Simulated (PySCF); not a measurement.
**²⁹Si chemical shifts**

[PySCF 2.14.0 with density-fitted response routines: σ from GIAO-PBE0/pcSseg-1; geometry from GFN2-xTB; rapidly exchanging positions averaged; gas phase; one conformer; non-relativistic]

Shieldings were converted by a linear fit to measured shifts: ²⁹Si: δ = 279.94 − 0.822σ (rms 8.9 ppm, 72 shifts, 25.8 ppm with the 6 outliers that the fit left out vs TMS, solution or neat liquid). Occasional misses reach two or three times the rms, and more in compound classes unlike the fitted ones.

(1) Give the ²⁹Si shifts of `C=CO[Si@H](O)[SiH3]`, `C#C[Si@@](N)(P)C(=C)C`, `C/N=C/C#C[Si@@H](C)P`, `N#C[C@@H]1CC[Si@H](P)C1`, `CC1=NN([SiH3])CC1`.

(2) Order these by ²⁹Si shift, lowest first.
A. CCS[C@@H](C)[SiH](F)F
B. N#CC[C@@H]1C[C@H]1[SiH2]P
C. C[C@H](C(=O)C[SiH3])C(Cl)(Cl)Cl
D. CC(C)([SiH3])SC(F)F

Results:

(1) 
| compound | environment | δ (ppm) |
| --- | --- | --- |
| [CH2:1]=[CH:2][O:3][Si@H:4]([OH:5])[SiH3:6] | Si4: silicon bonded to 2 O, Si, H | -15.3 |
| [CH2:1]=[CH:2][O:3][Si@H:4]([OH:5])[SiH3:6] | Si6: silicon bonded to Si, 3 H | -111.7 |
| C#C[Si@@](N)(P)C(=C)C | silicon bonded to 2 C, N, P | -32.4 |
| C/N=C/C#C[Si@@H](C)P | silicon bonded to 2 C, P, H | -43.5 |
| N#C[C@@H]1CC[Si@H](P)C1 | silicon bonded to 2 C, P, H, in a 5-membered ring | -11.0 |
| CC1=NN([SiH3])CC1 | silicon bonded to N, 3 H | -54.1 |

(2) C (-57.0 ppm, silicon bonded to C, 3 H), D (-48.9 ppm, silicon bonded to C, 3 H), B (-34.8 ppm, silicon bonded to C, P, 2 H), A (-14.5 ppm, silicon bonded to C, 2 F, H).

Run times: 9 timed runs behind this (PBE0/pcSseg-1 NMR shielding; inputs of 14 to 19 atoms) needed 16 s to 3.6 min of wall time each (median 71 s), on one thread of various AMD EPYC, Arm Neoverse and Intel Xeon processors (where recorded). Some hosts were shared, so the times are rough.
